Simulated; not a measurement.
Gas-phase electronic energies from the program, PBE0-D4/def2-TZVP geometries. CCSD(T)/CBS is the MP2 limit (def2-TZVPP, def2-QZVPP) plus CCSD(T) − MP2 in def2-TZVPP, frozen cores. DFT in def2-TZVPP. B3LYP here is the variant with VWN-RPA as its local correlation; programs differ in this. One conformer a species, not always the lowest.

`C[SiH2][SiH2]N` + `CO[SiH](Cl)SC` → `CS[SiH2][SiH2]N` + `CO[SiH](C)Cl`  (redistribution)

| level | ΔE (kJ/mol) | difference from CCSD(T)/CBS |
| --- | --- | --- |
| PBE-D4 | -10.7 | 0.3 |
| r2SCAN-D4 | -10.7 | 0.3 |
| PBE0-D4 | -11.3 | -0.3 |
| B3LYP-D4 | -11.5 | -0.5 |
| ωB97X-V | -10.7 | 0.3 |
| ωB97M-V | -11.3 | -0.3 |
| B2PLYP | -8.3 | 2.7 |
| PBE | -7.8 | 3.2 |
| r2SCAN | -9.8 | 1.2 |
| PBE0 | -8.6 | 2.4 |
| B3LYP | -7.0 | 4.0 |
| HF/def2-TZVPP | -7.3 | 3.7 |
| MP2/def2-TZVPP | -10.2 | 0.8 |
| SCS-MP2/def2-TZVPP | -9.0 | 2.0 |
| CCSD/def2-TZVPP | -9.3 | 1.7 |
| CCSD(T)/def2-TZVPP | -9.7 | 1.3 |
| HF/def2-QZVPP | -7.1 | 3.9 |
| MP2/def2-QZVPP | -10.9 | 0.1 |
| SCS-MP2/def2-QZVPP | -9.7 | 1.3 |
| HF/CBS(def2) | -7.1 | 3.9 |
| MP2/CBS(def2) | -11.5 | -0.5 |
| CCSD/CBS(def2) | -10.7 | 0.3 |
| CCSD(T)/CBS | -11.0 | 0 |

Largest T1 diagnostic among the species: 0.011.

The D4 term adds −4.5 kJ/mol with B3LYP and −2.7 kJ/mol with PBE0; it sums over pairs of atoms, weighted by their polarisabilities, and B3LYP, whose exchange is more repulsive, gets the larger term.

CCSD(T)/CBS has its own doubt, a few kJ/mol and more with outer-core shells, so smaller differences from it don't rank the levels.

Wall times of runs on species here (12 to 14 atoms): PBE0-D4/def2-TZVPP single point (4 runs), 1.4 to 2.8 s each on 2 to 4 threads, plus one NVIDIA H100 GPU for 2 of the runs; PBE0-D4/def2-TZVP vibrational analysis (2 runs), 77 s to 2.1 min each on 4 threads. They ran on AMD EPYC 7R13 or Arm Neoverse V2 (where recorded). Some hosts and some GPUs were shared, so the times are rough. The program was a development build.
